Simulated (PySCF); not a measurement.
Isomers of C5H7F3O, mass 140.045 u with the commonest isotopes. Method used: B3LYP/def2-SVPD in PySCF (dipole) on a GFN2-xTB geometry, gas phase. One conformer each, none proved a minimum here; rigid rotors.

Question: Order these by radius of gyration √(Σ m r²/M), largest first.
A. `[F:1][CH:2]([F:3])[C@@H:4]1[CH2:5][O:6][C@H:7]([F:8])[CH2:9]1` with F1–C2–C4–C5 -179°, C2–C4–C5–O6 -110°, C4–C5–O6–C7 13°, C5–O6–C7–F8 88°, O6–C7–C9–C4 34°
B. `[CH2:1]=[CH:2][CH2:3][O:4][C:5]([F:6])([F:7])[CH2:8][F:9]` with C1–C2–C3–O4 135°, C2–C3–O4–C5 179°, C3–O4–C5–F6 57°, O4–C5–C8–F9 -179°
C. `[CH3:1][O:2][CH2:3][CH2:4][C:5]([F:6])=[C:7]([F:8])[F:9]` with C1–O2–C3–C4 -179°, O2–C3–C4–C5 64°, C3–C4–C5–F6 68°

Answer: B (2.310 Å), C (2.199 Å), A (1.976 Å).

Question: Order these by rotational constant A, largest first.
A. `[CH3:1][O:2][CH2:3][CH2:4][C:5]([F:6])=[C:7]([F:8])[F:9]` with C1–O2–C3–C4 -179°, O2–C3–C4–C5 64°, C3–C4–C5–F6 68°
B. `[CH2:1]=[CH:2][CH2:3][O:4][C:5]([F:6])([F:7])[CH2:8][F:9]` with C1–C2–C3–O4 135°, C2–C3–O4–C5 179°, C3–O4–C5–F6 57°, O4–C5–C8–F9 -179°
C. `[F:1][CH:2]([F:3])[C@@H:4]1[CH2:5][O:6][C@H:7]([F:8])[CH2:9]1` with F1–C2–C4–C5 -179°, C2–C4–C5–O6 -110°, C4–C5–O6–C7 13°, C5–O6–C7–F8 88°, O6–C7–C9–C4 34°

Answer: B (4225 MHz), C (2701 MHz), A (2338 MHz).

Question: Order these by dipole moment, smallest first.
A. `[CH2:1]=[CH:2][CH2:3][O:4][C:5]([F:6])([F:7])[CH2:8][F:9]` with C1–C2–C3–O4 135°, C2–C3–O4–C5 179°, C3–O4–C5–F6 57°, O4–C5–C8–F9 -179°
B. `[F:1][CH:2]([F:3])[C@@H:4]1[CH2:5][O:6][C@H:7]([F:8])[CH2:9]1` with F1–C2–C4–C5 -179°, C2–C4–C5–O6 -110°, C4–C5–O6–C7 13°, C5–O6–C7–F8 88°, O6–C7–C9–C4 34°
C. `[CH3:1][O:2][CH2:3][CH2:4][C:5]([F:6])=[C:7]([F:8])[F:9]` with C1–O2–C3–C4 -179°, O2–C3–C4–C5 64°, C3–C4–C5–F6 68°

Answer: B (2.44 D), C (2.92 D), A (3.05 D).

```tsv
SMILES	point group	Ia (u·Å²)	Ib (u·Å²)	Ic (u·Å²)	κ	μa (D)	μb (D)	μc (D)
C=CCOC(F)(F)CF	C1	119.61	680.73	694.04	-0.99	2.70	1.38	0.28
COCCC(F)=C(F)F	C1	216.18	535.99	602.31	-0.86	2.60	0.71	1.12
FC(F)[C@@H]1CO[C@H](F)C1	C1	187.14	425.15	481.36	-0.83	1.07	0.28	2.18
```

Timing: 3 timed runs behind this (TDDFT B3LYP/def2-SVPD; inputs of 16 atoms) took 1.8 to 1.9 min of wall time each, on one thread of Arm Neoverse N1 (where recorded). Some hosts were shared, so the times are rough.
